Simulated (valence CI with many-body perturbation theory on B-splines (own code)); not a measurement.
Mc65+: fill in the table

Computed by configuration interaction combined with many-body perturbation theory (CI+MBPT): four valence electrons over a frozen Dirac-Fock core [Kr] 4d10, a basis of 7 s, 7 p, 7 d, 7 f, 4 g, 2 h functions for each j, with the one-electron correlation potential Σ1 (screened to all orders), the two-electron term Σ2, the three-electron term Σ3, Breit, model QED; selected single and double excitations, second order for the rest, scaled by the run's own slope (own B-spline code, finite nucleus).

No measured spectrum was set against this ion. As an estimate, large intervals hold to a few tenths of a per cent, small ones and those within an open d or f shell to about a per cent. The list stops below the first excitations out of the core. The start configuration was taken from a lighter ion of the sequence.

```
                  Level  E (cm⁻¹)
          (4f5/2^4) J=4         0
          (4f5/2^4) J=2         ?
          (4f5/2^4) J=0         ?
(4f5/2^3 4f7/2) J=5 [a]         ?
(4f5/2^3 4f7/2) J=4 [a]    401840
(4f5/2^3 4f7/2) J=1 [a]    419480
(4f5/2^3 4f7/2) J=6 [a]    426290
    (4f5/2^3 4f7/2) J=7    431750
    (4f5/2^3 4f7/2) J=8    435420
(4f5/2^3 4f7/2) J=3 [a]    435690
(4f5/2^3 4f7/2) J=2 [a]    440460
(4f5/2^3 4f7/2) J=3 [b]    449560
(4f5/2^3 4f7/2) J=2 [b]    466740
(4f5/2^3 4f7/2) J=5 [b]         ?
(4f5/2^3 4f7/2) J=4 [b]    526470
(4f5/2^3 4f7/2) J=1 [b]         ?
(4f5/2^3 4f7/2) J=6 [b]    589340
(4f5/2^3 4f7/2) J=4 [c]         ?
(4f5/2^3 4f7/2) J=3 [c]    628990
(4f5/2^3 4f7/2) J=5 [c]    630110
```

Levels are named by their leading jj configuration (3d3/2^4 stands for four electrons in 3d with j = 3/2), which in mixed levels can hold well under half, so a name can repeat and another be missing. Letters in brackets count levels of one name in rising energy.

Problem. The levels stand in rising order. What does the calculation give for the missing energies?

Solution. (4f5/2^4) J=2 61352; (4f5/2^4) J=0 201760; (4f5/2^3 4f7/2) J=5 [a] 368590; (4f5/2^3 4f7/2) J=5 [b] 489020; (4f5/2^3 4f7/2) J=1 [b] 558470; (4f5/2^3 4f7/2) J=4 [c] 592640.

Timing: the calculation behind this took 86 s of wall time on one thread of Intel Xeon at 2.3 GHz. The host was shared, so the time is rough.
